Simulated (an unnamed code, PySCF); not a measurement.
Energy difference R1 → P1, each structure at its B3LYP-D3(BJ)/def2-TZVP stationary point, reached from a drawn start; harmonic modes at that level show minima.
P1, C4H4N2 (SMILES N#CCCC#N) (charge 0, multiplicity 1, Z-matrix in Å and degrees):
```
C
H 1 1.0911
H 1 1.0915 2 107.50
C 1 1.4580 2 108.98 3 117.37
N 4 1.1490 3 149.72 1 178.01
C 1 1.5429 2 110.16 3 -118.44
H 6 1.0911 1 110.16 2 -176.88
H 6 1.0915 7 107.50 1 118.44
C 6 1.4580 7 108.98 8 117.37
N 9 1.1490 8 149.72 6 178.01
```
R1, C4H4N2 (SMILES N#CCCC#N) (charge 0, multiplicity 1, Z-matrix in Å and degrees):
```
C
H 1 1.0912
H 1 1.0912 2 107.25
C 1 1.4572 2 109.06 3 -117.98
N 4 1.1492 2 151.07 1 177.56
C 1 1.5440 2 110.12 3 119.82
H 6 1.0912 1 110.12 2 62.02
H 6 1.0912 7 107.25 1 -119.82
C 6 1.4572 7 109.06 8 -117.98
N 9 1.1492 7 151.07 6 177.56
```

P less R. No zero-point or thermal terms. One arrangement of each flexible species, with no search for the lowest.

Frozen-core correlation throughout. CBS: X⁻³ extrapolation of the correlation energy, Hartree–Fock from the larger set.

The values were computed with the unnamed code; PySCF for the D3/D4 terms. All values are computed, each at the level named.

The comparison value is 4.0 kJ/mol (MP2/CBS(cc-pVTZ, cc-pVQZ) + ΔCCSD(T)/cc-pVTZ). It is a level with limits of its own, not the exact answer.

Question: Order these levels by how close they come to the comparison value for the reaction energy, closest first: revPBE-D3(BJ)/def2-TZVPP, HF/cc-pVQZ, HF/cc-pVDZ. Give each level's value less the comparison value.

Answer: revPBE-D3(BJ)/def2-TZVPP (-0.2 kJ/mol), HF/cc-pVDZ (0.9 kJ/mol), HF/cc-pVQZ (1.6 kJ/mol)
